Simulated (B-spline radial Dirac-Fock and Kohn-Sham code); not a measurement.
**X-ray emission lines of Rf⁷⁹⁺**

System: rutherfordium as Rf⁷⁹⁺, configuration [Ar] 3d7 (predicted ground configuration).

The run's input, task.json:

```json
{"items": [{
  "Z": 104,
  "q": 79,
  "cfg": [[1, 0, 2], [2, 0, 2], [2, 1, 6], [3, 0, 2], [3, 1, 6], [3, 2, 7]],
  "A": 267,
  "rrms": 5.9532,
  "do": ["binding"]
}]}
```

Run with: `python xray_run.py task.json out`

Calculated with a B-spline atomic structure program, using Dirac-Fock ΔSCF + Breit + QED. A line energy is the difference of two single-hole energies; the list is a selection of electric-dipole transitions between resolved j subshells. No correlation.

| line | energy (keV) | wavelength (Å) |
| --- | --- | --- |
| K-M3 | 151.569 | 0.081800 |
| K-M2 | 149.730 | 0.082805 |
| K-L3 | 134.138 | 0.092430 |
| K-L2 | 126.971 | 0.097648 |
| L1-M3 | 25.554 | 0.48518 |
| L1-M2 | 23.715 | 0.52281 |
| L2-M1 | 22.347 | 0.55481 |
| L3-M1 | 15.180 | 0.81678 |
